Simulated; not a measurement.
Input (RI-MP2/aug-cc-pVTZ):
A basis named .json is the Basis Set Exchange file of that set.

Input:
```yaml
crystal:
  periodic: [false, false, false]
  atoms:
    - {symbol: B, position_ang: [-0.02703457, -0.07509924, 0.56928949]}
    - {symbol: F, position_ang: [1.16465345, -0.50045187, 0.21108337]}
    - {symbol: C, position_ang: [-1.06947433, 0.48527479, -0.44364211]}
    - {symbol: H, position_ang: [-2.09689543, 0.38650503, -0.09670412]}
    - {symbol: H, position_ang: [-0.96345684, 0.02310764, -1.43067193]}
    - {symbol: H, position_ang: [-0.86951002, 1.55830167, -0.55696903]}
basis:
  gaussian:
    orbitals: aug-cc-pVTZ
    fitting: {mean_field: def2-universal-jkfit, correlation: aug-cc-pVTZ-RIFIT.json}
magnetization: {spin_polarized: true, initial_magnetization: 1}
correlation: {method: mp2, electrons: outside_noble_gas}
```

End of the output:

```
integrals: 0.14 GiB planned
281 factors; integrals over basis functions are off by at most 9.7e-1 eV
456 factors; integrals over basis functions are off by at most 6.4e-1 eV
mean field: 0.46 GiB planned
mean field evaluation 1: about -4454.3347 eV, gradient 2.4e1 eV
mean field evaluation 2: about -4456.6815 eV, gradient 1.2e1 eV
mean field evaluation 4: about -4457.3083 eV, gradient 1.2e0 eV
mean field evaluation 8: about -4457.3327 eV, gradient 2.5e-6 eV
mean field -4457.33267655 eV, -163.8039545746 hartree, gradient 2.5e-6 eV, S^2 0.752929; 0 other end points of the search recorded, 0 dependent functions left out
3 core orbitals not correlated
reference -4457.33267655 eV, -163.8039545746 hartree; 9, 8 occupied and 195, 196 virtual orbitals, 456 factors
second order -13.90125138 eV of doubles, -0.00000000 eV of singles
Total energy: -4471.23392794 eV, -164.3148161404 hartree
```
